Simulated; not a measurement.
Input (HF/def2-TZVP):

Input:
```yaml
crystal:
  periodic: [false, false, false]
  atoms:
    - {symbol: Br, position_ang: [0.45647256, 0.12021248, 0.60563609]}
    - {symbol: H, position_ang: [-0.45395635, -0.03537001, -0.50943068]}
    - {symbol: O, position_ang: [-1.56158892, -0.33487649, -1.98762557]}
    - {symbol: H, position_ang: [-1.95477863, -1.21478797, -1.96895628]}
    - {symbol: H, position_ang: [-1.07509338, -0.27826687, -2.81787152]}
basis:
  gaussian:
    orbitals: def2-TZVP
hamiltonian:
  xc: {name: HF}
relax: {f_tol: 0.003, max_steps: 100}
```

Output:

```
Functional definition: HF
integrals: 0.02 GiB planned
769 factors; their error is unknown
mean field: 0.16 GiB planned
mean field evaluation 1: about -72081.0998 eV, gradient 3.1e1 eV
mean field evaluation 2: about -72082.3275 eV, gradient 1.8e1 eV
mean field evaluation 4: about -72082.8445 eV, gradient 5.9e-1 eV
mean field evaluation 8: about -72084.6865 eV, gradient 1.5e0 eV
mean field evaluation 16: about -72082.9540 eV, gradient 3.1e1 eV
mean field -72084.68823169 eV, -2649.0634317579 hartree, gradient 2.1e-5 eV, S^2 0.000000; 0 other end points of the search recorded, 0 dependent functions left out
the calculation of the forces begins
reference -72084.68823169 eV, -2649.0634317579 hartree; 23, 23 occupied and 74, 74 virtual orbitals, 769 factors
relax step   1: F+E_penalty+E_count = -72084.68823169 eV  Δ(F+E_penalty+E_count) = +0.000e0 eV  max|allowed force component| = 1.103e0 eV/Å  Δτ_max = 0.0000 Å  (32 SCF iters, accepted)
these checks for a lower state are left out or cut short: starts, cluster_reference, orbital_swaps, neighbouring_geometries, increment
integrals: 0.02 GiB planned
769 factors; their error is unknown
mean field: 0.16 GiB planned
mean field -72084.73554776 eV, -2649.0651705913 hartree, gradient 1.6e-5 eV, S^2 0.000000; 0 other end points of the search recorded, 0 dependent functions left out
the calculation of the forces begins
reference -72084.73554776 eV, -2649.0651705913 hartree; 23, 23 occupied and 74, 74 virtual orbitals, 769 factors
relax step   2: F+E_penalty+E_count = -72084.73554776 eV  Δ(F+E_penalty+E_count) = -4.732e-2 eV  max|allowed force component| = 9.905e-1 eV/Å  Δτ_max = 0.1164 Å  (36 SCF iters, accepted)
these checks for a lower state are left out or cut short: starts, cluster_reference, orbital_swaps, neighbouring_geometries, increment
integrals: 0.02 GiB planned
769 factors; their error is unknown
mean field: 0.16 GiB planned
mean field evaluation 32: about -72084.5175 eV, gradient 1.5e-2 eV
mean field -72084.51750064 eV, -2649.0571575078 hartree, gradient 1.4e-5 eV, S^2 0.000000; 0 other end points of the search recorded, 0 dependent functions left out
the calculation of the forces begins
reference -72084.51750064 eV, -2649.0571575078 hartree; 23, 23 occupied and 74, 74 virtual orbitals, 769 factors
relax step   3: F+E_penalty+E_count = -72084.51750064 eV  Δ(F+E_penalty+E_count) = +2.180e-1 eV  max|allowed force component| = 3.499e0 eV/Å  Δτ_max = 0.1377 Å  (36 SCF iters, rejected (line search))
these checks for a lower state are left out or cut short: starts, cluster_reference, orbital_swaps, neighbouring_geometries, increment
integrals: 0.02 GiB planned
769 factors; their error is unknown
mean field: 0.16 GiB planned
mean field -72084.75902669 eV, -2649.0660334262 hartree, gradient 1.2e-5 eV, S^2 0.000000; 0 other end points of the search recorded, 0 dependent functions left out
the calculation of the forces begins
reference -72084.75902669 eV, -2649.0660334262 hartree; 23, 23 occupied and 74, 74 virtual orbitals, 769 factors
relax step   4: F+E_penalty+E_count = -72084.75902669 eV  Δ(F+E_penalty+E_count) = -2.348e-2 eV  max|allowed force component| = 8.656e-2 eV/Å  Δτ_max = 0.0668 Å  (30 SCF iters, accepted)
these checks for a lower state are left out or cut short: starts, cluster_reference, orbital_swaps, neighbouring_geometries, increment
integrals: 0.02 GiB planned
769 factors; their error is unknown
mean field: 0.16 GiB planned
mean field -72084.76105795 eV, -2649.0661080736 hartree, gradient 1.0e-5 eV, S^2 0.000000; 0 other end points of the search recorded, 0 dependent functions left out
the calculation of the forces begins
reference -72084.76105795 eV, -2649.0661080736 hartree; 23, 23 occupied and 74, 74 virtual orbitals, 769 factors
relax step   5: F+E_penalty+E_count = -72084.76105795 eV  Δ(F+E_penalty+E_count) = -2.031e-3 eV  max|allowed force component| = 3.031e-2 eV/Å  Δτ_max = 0.0438 Å  (30 SCF iters, accepted)
these checks for a lower state are left out or cut short: starts, cluster_reference, orbital_swaps, neighbouring_geometries, increment
integrals: 0.02 GiB planned
769 factors; their error is unknown
mean field: 0.16 GiB planned
mean field -72084.76267946 eV, -2649.0661676631 hartree, gradient 1.2e-5 eV, S^2 0.000000; 0 other end points of the search recorded, 0 dependent functions left out
the calculation of the forces begins
reference -72084.76267946 eV, -2649.0661676631 hartree; 23, 23 occupied and 74, 74 virtual orbitals, 769 factors
relax step   6: F+E_penalty+E_count = -72084.76267946 eV  Δ(F+E_penalty+E_count) = -1.622e-3 eV  max|allowed force component| = 2.270e-2 eV/Å  Δτ_max = 0.0515 Å  (30 SCF iters, accepted)
these checks for a lower state are left out or cut short: starts, cluster_reference, orbital_swaps, neighbouring_geometries, increment
integrals: 0.02 GiB planned
769 factors; their error is unknown
mean field: 0.16 GiB planned
mean field -72084.76288924 eV, -2649.0661753724 hartree, gradient 1.9e-5 eV, S^2 0.000000; 0 other end points of the search recorded, 0 dependent functions left out
the calculation of the forces begins
reference -72084.76288924 eV, -2649.0661753724 hartree; 23, 23 occupied and 74, 74 virtual orbitals, 769 factors
relax step   7: F+E_penalty+E_count = -72084.76288924 eV  Δ(F+E_penalty+E_count) = -2.098e-4 eV  max|allowed force component| = 2.667e-3 eV/Å  Δτ_max = 0.0243 Å  (30 SCF iters, accepted)
these checks for a lower state are left out or cut short: starts, cluster_reference, orbital_swaps, neighbouring_geometries, increment
integrals: 0.02 GiB planned
769 factors; their error is unknown
mean field: 0.16 GiB planned
mean field evaluation 64: about -72082.9180 eV, gradient 5.4e-2 eV
mean field -72084.76165932 eV, -2649.0661301735 hartree, gradient 1.4e-5 eV, S^2 0.000000; 0 other end points of the search recorded, 0 dependent functions left out
the calculation of the forces begins
reference -72084.76165932 eV, -2649.0661301735 hartree; 23, 23 occupied and 74, 74 virtual orbitals, 769 factors
relax step   8: F+E_penalty+E_count = -72084.76165932 eV  Δ(F+E_penalty+E_count) = +1.230e-3 eV  max|allowed force component| = 3.007e-1 eV/Å  Δτ_max = 0.0552 Å  (30 SCF iters, rejected (line search))
these checks for a lower state are left out or cut short: starts, cluster_reference, orbital_swaps, neighbouring_geometries, increment
integrals: 0.02 GiB planned
769 factors; their error is unknown
mean field: 0.16 GiB planned
mean field -72084.76291069 eV, -2649.0661761608 hartree, gradient 2.1e-5 eV, S^2 0.000000; 0 other end points of the search recorded, 0 dependent functions left out
the calculation of the forces begins
reference -72084.76291069 eV, -2649.0661761608 hartree; 23, 23 occupied and 74, 74 virtual orbitals, 769 factors
relax step   9: F+E_penalty+E_count = -72084.76291069 eV  Δ(F+E_penalty+E_count) = -2.145e-5 eV  max|allowed force component| = 7.508e-2 eV/Å  Δτ_max = 0.0269 Å  (30 SCF iters, accepted)
these checks for a lower state are left out or cut short: starts, cluster_reference, orbital_swaps, neighbouring_geometries, increment
integrals: 0.02 GiB planned
769 factors; their error is unknown
mean field: 0.16 GiB planned
mean field -72084.76299042 eV, -2649.0661790908 hartree, gradient 1.5e-5 eV, S^2 0.000000; 0 other end points of the search recorded, 0 dependent functions left out
the calculation of the forces begins
reference -72084.76299042 eV, -2649.0661790908 hartree; 23, 23 occupied and 74, 74 virtual orbitals, 769 factors
relax step  10: F+E_penalty+E_count = -72084.76299042 eV  Δ(F+E_penalty+E_count) = -7.973e-5 eV  max|allowed force component| = 1.078e-2 eV/Å  Δτ_max = 0.0048 Å  (30 SCF iters, accepted)
these checks for a lower state are left out or cut short: starts, cluster_reference, orbital_swaps, neighbouring_geometries, increment
integrals: 0.02 GiB planned
769 factors; their error is unknown
mean field: 0.16 GiB planned
mean field -72084.76302041 eV, -2649.0661801927 hartree, gradient 1.6e-5 eV, S^2 0.000000; 0 other end points of the search recorded, 0 dependent functions left out
the calculation of the forces begins
reference -72084.76302041 eV, -2649.0661801927 hartree; 23, 23 occupied and 74, 74 virtual orbitals, 769 factors
relax step  11: F+E_penalty+E_count = -72084.76302041 eV  Δ(F+E_penalty+E_count) = -2.998e-5 eV  max|allowed force component| = 2.016e-3 eV/Å  Δτ_max = 0.0092 Å  (30 SCF iters, accepted)
these checks for a lower state are left out or cut short: starts, cluster_reference, orbital_swaps, neighbouring_geometries, increment
integrals: 0.02 GiB planned
769 factors; their error is unknown
mean field: 0.16 GiB planned
mean field evaluation 96: about -72084.7630 eV, gradient 1.7e-5 eV
mean field -72084.76303357 eV, -2649.0661806765 hartree, gradient 1.7e-5 eV, S^2 0.000000; 0 other end points of the search recorded, 0 dependent functions left out
the calculation of the forces begins
reference -72084.76303357 eV, -2649.0661806765 hartree; 23, 23 occupied and 74, 74 virtual orbitals, 769 factors
relax step  12: F+E_penalty+E_count = -72084.76303357 eV  Δ(F+E_penalty+E_count) = -1.317e-5 eV  max|allowed force component| = 2.557e-2 eV/Å  Δτ_max = 0.0163 Å  (30 SCF iters, accepted)
these checks for a lower state are left out or cut short: starts, cluster_reference, orbital_swaps, neighbouring_geometries, increment
integrals: 0.02 GiB planned
769 factors; their error is unknown
mean field: 0.16 GiB planned
mean field -72084.76304647 eV, -2649.0661811505 hartree, gradient 1.6e-5 eV, S^2 0.000000; 0 other end points of the search recorded, 0 dependent functions left out
the calculation of the forces begins
reference -72084.76304647 eV, -2649.0661811505 hartree; 23, 23 occupied and 74, 74 virtual orbitals, 769 factors
relax step  13: F+E_penalty+E_count = -72084.76304647 eV  Δ(F+E_penalty+E_count) = -1.290e-5 eV  max|allowed force component| = 1.271e-2 eV/Å  Δτ_max = 0.0076 Å  (30 SCF iters, accepted)
these checks for a lower state are left out or cut short: starts, cluster_reference, orbital_swaps, neighbouring_geometries, increment
integrals: 0.02 GiB planned
769 factors; their error is unknown
mean field: 0.16 GiB planned
mean field -72084.76305377 eV, -2649.0661814189 hartree, gradient 1.5e-5 eV, S^2 0.000000; 0 other end points of the search recorded, 0 dependent functions left out
the calculation of the forces begins
reference -72084.76305377 eV, -2649.0661814189 hartree; 23, 23 occupied and 74, 74 virtual orbitals, 769 factors
relax step  14: F+E_penalty+E_count = -72084.76305377 eV  Δ(F+E_penalty+E_count) = -7.305e-6 eV  max|allowed force component| = 2.018e-3 eV/Å  Δτ_max = 0.0060 Å  (30 SCF iters, accepted)
these checks for a lower state are left out or cut short: starts, cluster_reference, orbital_swaps, neighbouring_geometries, increment
integrals: 0.02 GiB planned
769 factors; their error is unknown
mean field: 0.16 GiB planned
mean field -72084.76305688 eV, -2649.0661815330 hartree, gradient 1.6e-5 eV, S^2 0.000000; 0 other end points of the search recorded, 0 dependent functions left out
the calculation of the forces begins
reference -72084.76305688 eV, -2649.0661815330 hartree; 23, 23 occupied and 74, 74 virtual orbitals, 769 factors
relax step  15: F+E_penalty+E_count = -72084.76305688 eV  Δ(F+E_penalty+E_count) = -3.105e-6 eV  max|allowed force component| = 2.051e-3 eV/Å  Δτ_max = 0.0072 Å  (30 SCF iters, accepted)
integrals: 0.02 GiB planned
769 factors; their error is unknown
mean field: 0.16 GiB planned
mean field evaluation 128: about -72082.9177 eV, gradient 5.1e-1 eV
mean field -72084.76305688 eV, -2649.0661815330 hartree, gradient 1.5e-5 eV, S^2 0.000000; 1 other end points of the search recorded, 0 dependent functions left out
the calculation of the forces begins
reference -72084.76305688 eV, -2649.0661815330 hartree; 23, 23 occupied and 74, 74 virtual orbitals, 769 factors
Total energy: -72084.76305688 eV, -2649.0661815330 hartree
Atom 0 at     0.510133     0.260203     0.815680 Å, force    -0.000181    -0.000010    -0.000199 eV/Å
Atom 1 at    -0.254807    -0.060294    -0.330558 Å, force     0.000200     0.000017     0.000225 eV/Å
Atom 2 at    -1.419884    -0.554489    -2.083062 Å, force    -0.001160    -0.000717    -0.001992 eV/Å
Atom 3 at    -2.145095    -1.155127    -2.122392 Å, force     0.001677     0.001533    -0.000084 eV/Å
Atom 4 at    -1.279292    -0.233383    -2.957915 Å, force    -0.000536    -0.000822     0.002051 eV/Å
Dipole moment:    -0.419143    -0.189290    -0.643160 e Å
```
